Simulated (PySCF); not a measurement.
Simulated C 1s region for `[SiH2](C)[C@@H](F)Cl`, binding energy against the vacuum level.

Every computed line was given a Gaussian of 1.0 eV full width at half maximum and an area set by the number of equivalent atoms; the highest printed point is 100. Computed, not measured: delta-SCF UKS SCAN, pcX-2 on the ionised atom, pcseg-1 elsewhere, spin-free X2C in PySCF 2.14.0.

binding energy (eV), intensity and a bar:
```
    289.2          1 
    289.4          3 #
    289.6         10 ###
    289.8         25 ########
    290.0         49 ###############
    290.2         78 #######################
    290.4         98 #############################
    290.6         99 ##############################
    290.8         80 ########################
    291.0         52 ################
    291.2         27 ########
    291.4         11 ###
    291.6          4 #
    291.8          1 
    292.0          0 
    292.2          0 
    292.4          0 
    292.6          1 
    292.8          3 #
    293.0          9 ###
    293.2         23 #######
    293.4         46 ##############
    293.6         75 ######################
    293.8         97 #############################
    294.0        100 ##############################
    294.2         83 #########################
    294.4         55 ################
    294.6         29 #########
    294.8         12 ####
    295.0          4 #
    295.2          1 
    295.4          0
```

Q: Count the maxima, the lines and the sites behind this envelope.

A: The curve has 2 maxima (at 290.5 and 293.9 eV). Under it lie 2 lines from 2 inequivalent carbon sites.

Q: Decompose the envelope and assign each component. Numbering: `[CH3:1][SiH2:2][C@@H:3]([F:4])[Cl:5]`.

A: 
| position (eV) | relative area | line | atoms | environment |
| --- | --- | --- | --- | --- |
| 290.51 | 1 | C 1s | C1 | Si-methyl carbon |
| 293.93 | 1 | C 1s | C3 | sp3 C–F carbon |

Q: Above which line width would these two lines show one maximum?

A: Two equal Gaussians merge once their distance is under 2σ = FWHM/1.177. With 3.42 eV between them that is a full width over 4.03 eV.

Lowest listed C 1s: C1, bonded to 3 H and Si. Highest, 3.42 eV above it: C3, bonded to F, Cl, H and Si.

No satellites, vibrations or lifetime broadening are included. One conformer (not necessarily the lowest) at the GFN2-xTB geometry, without solvent, vibrations or thermal averaging.

On one thread, Arm Neoverse V1 (aarch64), shared host, this took 49 s wall and 0.44 GiB of memory at its peak.

Shape of the structure used: `[CH3:1][SiH2:2][C@@H:3]([F:4])[Cl:5]`: C1–Si2–C3–F4 -59°.
